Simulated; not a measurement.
# Worked example: C2H7BrSi + C2BrF5 → C2H7FSi + C2Br2F4

Species: C2H7BrSi `CC[SiH2]Br`, singlet; C2BrF5 `FC(F)(F)C(F)(F)Br`, singlet; C2H7FSi `CC[SiH2]F`, singlet; C2Br2F4 (1,2-dibromotetrafluoroethane) `FC(F)(Br)C(F)(F)Br`, singlet. The partners trade Br for F: Si–Br and C–F bonds give way to Si–F and C–Br.

Shapes, held fixed at every level: PBE0-D4/def2-TZVP. Flexible molecules stand in one conformer, not always the lowest. Programs: an electronic-structure code. The zero-point and thermal change to 298 K, harmonic and unscaled (PBE0-D4/def2-TZVP), is -2.2 kJ/mol.

At CCSD(T)/def2-TZVPP; 1 Eh = 2625.50 kJ/mol:

| species | energy (Eh) |
| --- | --- |
| C2H7BrSi | -2942.090787 |
| C2BrF5 | -3147.482952 |
| C2H7FSi | -469.141404 |
| C2Br2F4 | -5620.433340 |

Task: Work out ΔH(298 K) of the reaction at this level.

Result: 
1. Products less reactants: (-469.141404) + (-5620.433340) − [(-2942.090787) + (-3147.482952)] = -0.001005 Eh = -2.6 kJ/mol.
2. With the thermal change: -2.6 + (-2.2) = -4.8 kJ/mol.

Other levels give -8.7 (B3LYP-D4/def2-TZVPP) to +28.9 kJ/mol (CCSD/def2-SVP). No measured value is set beside it here. Relativity is left out for Br. Outer-core shells of Br are correlated, in sets that cover them unevenly. The levels disagree on the sign, so it isn't settled. The median of the other levels is +2.9 kJ/mol.

Cost: 28 timed runs behind this (inputs of 8 to 11 atoms) took 2.4 s to 1.9 min of wall time each (median 7.5 s), on 2 to 4 threads of AMD EPYC 7R13 or Intel Xeon Platinum 8581C, plus one NVIDIA H100 GPU for 12 of the runs. The hosts and some GPUs were shared, and the program was a development build.
